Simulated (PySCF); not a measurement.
## Electron correlation in Ag⁺ (silver, charge +1)

[Kr] 4d9 5s1, high-spin 3D determinant (an excited configuration). Calculation: PySCF 2.14, in ANO-RCC-VTZP (7s6p4d2f1g, 68 functions); scalar relativity by spin-free X2C-1e. Frozen: [Kr]; 10 electrons correlated.

| level | correlation energy (mhartree) |
| --- | --- |
| CCSD | -263.54 |
| (T) | -7.96 |
| CCSD(T) | -271.50 |

Diagnostics: T1 = 0.0099, D1 = 0.0348, largest double amplitude 0.021.

Problem. Is a single reference adequate?

Solution. Yes, within this model without spin-orbit coupling: T1 lies below 0.03 and no double amplitude reaches 0.07.
